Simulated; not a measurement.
An input meant for Mg₄O₄⁻ (charge -1, quartet; scaled by 0.92).

```yaml
crystal:
  periodic: [false, false, false]
  atoms:
    - {symbol: Mg, position_ang: [0.669503, 1.220525, -0.704978]}
    - {symbol: Mg, position_ang: [-0.257353, -1.086386, -1.090052]}
    - {symbol: Mg, position_ang: [0.216866, 1.257965, 1.671301]}
    - {symbol: Mg, position_ang: [-0.880055, -1.473490, 1.215459]}
    - {symbol: O, position_ang: [0.468696, 0.151986, -2.038350]}
    - {symbol: O, position_ang: [0.916097, 2.373274, 0.589697]}
    - {symbol: O, position_ang: [-0.131598, -0.041368, 0.564365]}
    - {symbol: O, position_ang: [-1.002156, -2.402506, -0.207443]}
basis:
  gaussian: {orbitals: 6-31G}
total_charge: -1
magnetization: {spin_polarized: true, initial_magnetization: 3}
hamiltonian: {xc: {name: TPSS}}
scf: {lower_state_search: light}
output: {forces: true}
```

```sh
$ dft run in.yaml --threads 4 --pin off --events-out ev --progress --plain --max-ram 4787MiB
```

Output, abridged:

```
Error: YAML parse error: error: line 16 column 19: hamiltonian.xc: no functional is named "TPSS"; the names, which are not case-sensitive, are SVWN5, SPW92, PBE, PBE0, PBEsol, revPBE, revPBE0, RPBE, rPW86-PBE, HSE06, wPBEh, LC-wPBE, HISS, HF, BLYP, B3LYP, B3LYP5, BHLYP, CAM-B3LYP, r2SCAN, r2SCANh, r2SCAN0, r2SCAN50, B97, wB97, wB97X, wB97X-V, B97M-V, wB97M-V, B2PLYP, B2GP-PLYP, PBE0-DH, PBE-QIDH
14 | total_charge: -1
15 | magnetization: {spin_polarized: true, initial_magnetization: 3}
16 | hamiltonian: {xc: {name: TPSS}}
17 | scf: {lower_state_search: light}
18 | output: {forces: true}
```

Question: Something in this input is off. What?

Answer: The method's name isn't one that the program takes here. The input was rejected before any iteration.

Time and hardware: the calculation behind this (8 atoms in its input) lasted 0.05 s of wall time on 4 threads of Arm Neoverse V2. The host was shared with other jobs. The program was a development build.
